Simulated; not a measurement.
The numbers below are computed, except where a source is named.
Question: U0.75+, configuration [Rn] 5f(up 1.5, down 1.5) 6d(up 0.5, down 0.5) 7s(up 1, down 0.25) (fractional occupations, a model configuration). Code: a radial shooting solver on a logarithmic mesh with Libxc functionals. Model: scalar-relativistic Kohn-Sham, BLYP, spin-polarised, spherical densities, finite nucleus; Fermi nuclear charge, rms radius 5.8571 fm. Some entries of the table are withheld. Estimate them.

orbital,occ.,eigenvalue (eV),<1/r> (bohr^-1)
1s up,1,-115933.6,122.5
1s down,1,-115933.6,122.5
2s up,1,-21683.45,28.89
2s down,1,-21683.44,28.89
2p up,3,-18030.15,24.15
2p down,3,-18030.14,24.15
3s up,1,-5478.127,10.65
3s down,1,-5478.124,10.65
3p up,3,-4463.303,9.320
3p down,3,-4463.300,9.320
3d up,5,-3579.199,8.648
3d down,5,-3579.196,8.648
4s up,1,-1398.791,4.650
4s down,1,-1398.786,4.650
4p up,3,-1067.076,4.092
4p down,3,-1067.070,4.092
4d up,5,-732.0990,3.697
4d down,5,-732.0929,3.697
4f up,7,-377.0028,3.353
4f down,7,-376.9969,3.353
5s up,1,-314.0217,2.096
5s down,1,-314.0133,2.096
5p up,3,-211.4161,1.808
5p down,3,-211.4061,1.809
5d up,5,-103.1714,1.498
5d down,5,-103.1549,1.498
6s up,1,-52.0501,0.8950
6s down,1,-52.0180,0.8952
6p up,3,-27.5134,0.7094
6p down,3,-27.4482,0.7108
7s up,1,-8.0593,0.3270
7s down,0.25,-7.7347,0.3255
5f up,1.5,(1),0.9097
5f down,1.5,(2),0.9129
6d up,0.5,-6.3985,(3)
6d down,0.5,-6.1530,(4)

Answer: 
(1) 5f up eigenvalue (eV): -7.5824
(2) 5f down eigenvalue (eV): -7.5265
(3) 6d up <1/r> (bohr^-1): 0.4190
(4) 6d down <1/r> (bohr^-1): 0.4220

Time and hardware: the run behind this needed 0.35 s (wall time) on one thread (processor not recorded).
